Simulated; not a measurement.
Problem. The mean radii <r> (bohr) of the occupied orbitals of an atom or ion are listed with their occupations. Calculated with a radial shooting solver on a logarithmic mesh with Libxc functionals: non-relativistic Kohn-Sham, TPSS, spin-polarised, spherical densities, point nucleus; meta-GGA in the generalised Kohn-Sham scheme.

orbital  occ.      <r>
1s down     1  0.01467
1s up       1  0.01467
2s up       1  0.06113
2s down     1  0.06113
2p up       3  0.05149
2p down     3  0.05149
3s up       1   0.1507
3s down     1   0.1507
3p up       3   0.1426
3p down     3   0.1426
3d up       5   0.1230
3d down     5   0.1230
4s up       1   0.3138
4s down     1   0.3138
4p up       3   0.3113
4p down     3   0.3113
4d up       5   0.3033
4d down     5   0.3033
4f up       7   0.2822
4f down     7   0.2821
5s up       1   0.5985
5s down     1   0.5985
5p up       3   0.6099
5p down     3   0.6100
5d up       5   0.6334
5d down     3   0.6337

Name the element and its charge. Open shells, if any, are filled with parallel spins first.

Solution. Z = 103, lawrencium, charge +27: Lr27+ in [Xe] 4f14 5d8. The 1s radius gives Z: for a bare nucleus <r> = 1.5/Z, 0.01456 bohr for Z = 103, and screening makes it slightly larger (0.01467 here). The occupations add up to 76, and the charge is Z minus that.

Timing: the calculation behind this needed 0.22 s of wall time on one thread (processor not recorded).
